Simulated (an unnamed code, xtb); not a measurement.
## Ranking isomers of C4H10B2

10 gas-phase structures of C4H10B2, from a drawn sample of its isomers (lower ones may exist). Each was relaxed with GFN2-xTB; where two conformers were screened, the lower at r2SCAN-D4/def2-SVP is listed:

A. `B/C(C)=C(/B)C`, a singlet
B. `C[C@@H]1BCBC1`, a singlet
C. `BC(B)CC=C`, a singlet
D. `BCB/C=C/C`, a singlet
E. `B[C@H](C)BC=C`, a singlet
F. `B/C(C)=C\BC`, a singlet
G. `B/C(BC)=C/C`, a singlet
H. `BC[C@@H]1C[C@H]1B`, a singlet
I. `B[C@@H]1BCCC1`, a singlet
J. `BCBC(=C)C`, a singlet

Question: Make a reasoned guess at their ranking by r2SCAN-D4/def2-SVP single-point energy.

Answer: Calculated order at r2SCAN-D4/def2-SVP: B (0.0), I (20.9), D (62.6), J (76.6), G (78.9), F (88.0), E (99.8), A (143.0), H (155.3), C (162.1) kJ/mol. Less than 1 kcal/mol parts J and G, so the order within that pair means little.

Energies above the lowest of each column, in kJ/mol; the last columns are at PBE0-D3(BJ)/def2-SVP geometries and were run for some of them only (a dash: not run or not comparable):

```json
{"structure": "B", "GFN2-xTB": "30.4", "HF/STO-3G": "0.0", "r2SCAN-D4/def2-SVP": "0.0", "PBE0-D3(BJ)/def2-SVP": "0.0", "CCSD(T)/def2-SVP + ΔMP2/def2-TZVPP": "0.0"}
{"structure": "I", "GFN2-xTB": "0.0", "HF/STO-3G": "12.8", "r2SCAN-D4/def2-SVP": "20.9", "PBE0-D3(BJ)/def2-SVP": "25.2", "CCSD(T)/def2-SVP + ΔMP2/def2-TZVPP": "20.1"}
{"structure": "D", "GFN2-xTB": "87.3", "HF/STO-3G": "159.9", "r2SCAN-D4/def2-SVP": "62.6", "PBE0-D3(BJ)/def2-SVP": "81.6", "CCSD(T)/def2-SVP + ΔMP2/def2-TZVPP": "54.8"}
{"structure": "J", "GFN2-xTB": "96.3", "HF/STO-3G": "174.0", "r2SCAN-D4/def2-SVP": "76.6", "PBE0-D3(BJ)/def2-SVP": "94.4", "CCSD(T)/def2-SVP + ΔMP2/def2-TZVPP": "–"}
{"structure": "G", "GFN2-xTB": "105.2", "HF/STO-3G": "166.9", "r2SCAN-D4/def2-SVP": "78.9", "PBE0-D3(BJ)/def2-SVP": "97.7", "CCSD(T)/def2-SVP + ΔMP2/def2-TZVPP": "–"}
{"structure": "F", "GFN2-xTB": "93.9", "HF/STO-3G": "174.4", "r2SCAN-D4/def2-SVP": "88.0", "PBE0-D3(BJ)/def2-SVP": "–", "CCSD(T)/def2-SVP + ΔMP2/def2-TZVPP": "–"}
{"structure": "E", "GFN2-xTB": "120.9", "HF/STO-3G": "193.8", "r2SCAN-D4/def2-SVP": "99.8", "PBE0-D3(BJ)/def2-SVP": "–", "CCSD(T)/def2-SVP + ΔMP2/def2-TZVPP": "–"}
{"structure": "A", "GFN2-xTB": "83.2", "HF/STO-3G": "224.4", "r2SCAN-D4/def2-SVP": "143.0", "PBE0-D3(BJ)/def2-SVP": "–", "CCSD(T)/def2-SVP + ΔMP2/def2-TZVPP": "–"}
{"structure": "H", "GFN2-xTB": "72.0", "HF/STO-3G": "205.7", "r2SCAN-D4/def2-SVP": "155.3", "PBE0-D3(BJ)/def2-SVP": "–", "CCSD(T)/def2-SVP + ΔMP2/def2-TZVPP": "–"}
{"structure": "C", "GFN2-xTB": "106.4", "HF/STO-3G": "249.6", "r2SCAN-D4/def2-SVP": "162.1", "PBE0-D3(BJ)/def2-SVP": "–", "CCSD(T)/def2-SVP + ΔMP2/def2-TZVPP": "–"}
```

CCSD(T)/def2-SVP + ΔMP2/def2-TZVPP puts B lowest of those it was run on; GFN2-xTB picks I. Flexible structures stand in one conformer each, not always the lowest. Frequencies (GFN2-xTB) were run for B, D, I alone. ΔMP2 is the change of the MP2 energy from the smaller to the larger basis.

Over these structures GFN2-xTB departs from r2SCAN-D4/def2-SVP by 36.6 kJ/mol on average once a common shift is removed. The r2SCAN-D4/def2-SVP energy: about 1.3 s on a shared host (unnamed code).

Hardware used for the timed runs behind this: 4 threads of Arm Neoverse V2. The machines were shared with other jobs. The unnamed code was a development build.
